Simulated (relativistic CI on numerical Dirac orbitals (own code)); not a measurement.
**Line list: Electric-dipole lines, Og XCIII**

Calculated at this level of theory: Dirac-Coulomb-Breit CI, separate exchange-only KLI orbitals for each configuration, model QED, unscaled Slater integrals (own radial code, finite nucleus).

Configuration list (outside the closed core [Ne]): 3s2.3p6.3d8, 3s2.3p5.3d9, 3s2.3p4.3d10, 3s.3p6.3d9, 3s2.3p6.3d7.4s, 3p6.3d10, 3s.3p5.3d10, 3s2.3p6.3d7.4p, 3s2.3p6.3d7.4d, 3s2.3p6.3d6.4s2, 3s2.3p5.3d8.4s, 3s2.3p4.3d9.4s, 3s2.3p6.3d7.4f, 3s2.3p6.3d6.4s.4p, 3s2.3p4.3d9.4p, 3s2.3p5.3d8.4p. Levels of other configurations are missing.

```tsv
λ vac (nm)	Lower	Upper	A (s⁻¹)	log gf	S velocity/length
0.21591	3s2.3p6.3d8 3F_4 [1]	3s2.3p5.3d8.4s 3D°_3 [98]	2.55e+14	0.10	0.95
0.21676	3s2.3p6.3d8 1G_4 [6]	3s2.3p5.3d8.4s 1G°_4 [184]	2.57e+14	0.21	0.96
0.21779	3s2.3p6.3d8 3F_4 [1]	3s2.3p5.3d8.4s 3F°_4 [90]	2.21e+14	0.15	0.95
0.21815	3s2.3p6.3d8 1G_4 [6]	3s2.3p5.3d8.4s 1H°_5 [167]	2.70e+14	0.33	0.96
0.21831	3s2.3p6.3d8 3F_3 [4]	3s2.3p5.3d8.4s 3G°_4 [156]	1.93e+14	0.09	0.96
0.21877	3s2.3p6.3d8 1D_2 [2]	3s2.3p5.3d8.4s 3D°_3 [88]	2.09e+14	0.02	0.95
0.21901	3s2.3p6.3d8 3F_4 [1]	3s2.3p5.3d8.4s 3G°_5 [83]	2.42e+14	0.28	0.95
0.23715	3s2.3p6.3d8 3F_4 [1]	3s2.3p6.3d7.4p 3G°_5 [61]	1.21e+14	0.05	0.99
0.27452	3s2.3p5.3d9 3F°_3 [15]	3s2.3p4.3d10 1D_2 [194]	4.72e+14	0.43	0.98
0.27552	3s2.3p6.3d8 1G_4 [6]	3s2.3p5.3d9 3F°_3 [51]	3.11e+14	0.39	0.93
0.28893	3s2.3p5.3d9 3F°_4 [10]	3s.3p6.3d9 3D_3 [70]	3.46e+14	0.48	0.99
0.73149	3s2.3p6.3d7.4p 3F°_4 [26]	3s2.3p6.3d7.4d 3D_3 [155]	6.72e+13	0.58	0.98
0.73304	3s2.3p6.3d7.4p 3F°_3 [31]	3s2.3p6.3d7.4d 3G_4 [173]	5.86e+13	0.63	1.02
0.73464	3s2.3p6.3d7.4p 3G°_5 [27]	3s2.3p6.3d7.4d 3H_6 [151]	5.83e+13	0.79	1.03
0.76753	3s2.3p6.3d7.4s 3F_4 [21]	3s2.3p6.3d7.4p 3D°_3 [137]	5.95e+13	0.57	0.97
0.76757	3s2.3p6.3d7.4s 3F_4 [21]	3s2.3p6.3d7.4p 3F°_4 [136]	4.14e+13	0.52	1.00
0.76791	3s2.3p6.3d7.4s 5F_5 [20]	3s2.3p6.3d7.4p 3G°_5 [135]	3.48e+13	0.53	1.00
0.76917	3s2.3p6.3d7.4s 3D_3 [24]	3s2.3p6.3d7.4p 3F°_4 [142]	5.31e+13	0.63	1.03
0.76967	3s2.3p6.3d7.4s 5F_5 [20]	3s2.3p6.3d7.4p 5G°_6 [134]	5.23e+13	0.78	1.04
0.92131	3s2.3p6.3d8 3F_4 [1]	3s2.3p5.3d9 3D°_3 [12]	1.79e+13	0.20	0.81
```

Terms are leading LS components. Brackets give the number of a level in order of energy, since labels repeat. The list gives strong lines, with weight on those to low levels, among the lowest 200 of 1511 levels, so that lines to higher ones, which can be the strongest, are missing. Levels whose partners in the same complex of configurations lie outside the list can be far off, and so can their lines. Rates are taken at the computed energies, electric ones in the length gauge. A velocity-to-length ratio far from 1 marks an uncertain rate.

At this charge energies of transitions that change n are usually good to better than 1 %, and those within a shell (Δn = 0) to a few per cent.

LS names give the leading component of a level, which can be under half, so a name can repeat, a term be missing and a line seem to break the LS rules.

Time and hardware: the calculation behind this took 1.4 s of wall time on one thread (processor not recorded).
